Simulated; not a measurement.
The numbers below are computed, except where a source is named.
Kinetic energies: the exact non-interacting value of the Kohn-Sham orbitals and orbital-free approximations, in hartree. Species: Br2+ [Ar] 3d10 4s2 4p3; Ga2+ [Ar] 3d10 4s1; Ti10+ [Ne] 3s2; O4+ [He] 2s2; Pu76+ [Ar]. Level of theory: non-relativistic Kohn-Sham, PBE, spin-polarised, spherical densities, point nucleus (a radial shooting solver on a logarithmic mesh with Libxc functionals). Every spin shell is full or empty, so the densities are truly spherical. Functionals are evaluated on that one density, not self-consistently.

functional	Br2+	Ga2+	Ti10+	O4+	Pu76+
exact	2571.12	1922.35	810.874	68.2089	19964.2
Thomas-Fermi	2418.2	1802.0	754.47	60.925	18619
von Weizsacker	1204.6	938.79	473.07	60.939	9286.5
TF + vW	3622.8	2740.8	1227.5	121.86	27905
TF + vW/9	2552.1	1906.3	807.04	67.696	19651
TF + vW/5	2659.2	1989.7	849.09	73.113	20476
LC94	2571.6	1920.9	812.71	67.719	19797
APBEK	2573.6	1922.6	813.63	67.739	19809
revAPBEK	2579.3	1927.1	816.35	68.265	19853
Perdew 92	2552.3	1906.5	807.14	67.710	19653
Pearson	2542.9	1898.3	799.57	64.923	19568
LKT	3138.2	2366.3	1048.1	102.72	24189
PG1	3019.4	2273.9	1002.7	97.799	23285
DePristo-Kress	2568.8	1919.2	811.94	66.820	19781
Ernzerhof	2561.1	1913.6	811.93	69.029	19738

Cost: 5 timed runs behind this took 0.06 to 0.13 s of wall time each (median 0.08 s), on one thread (processor not recorded).
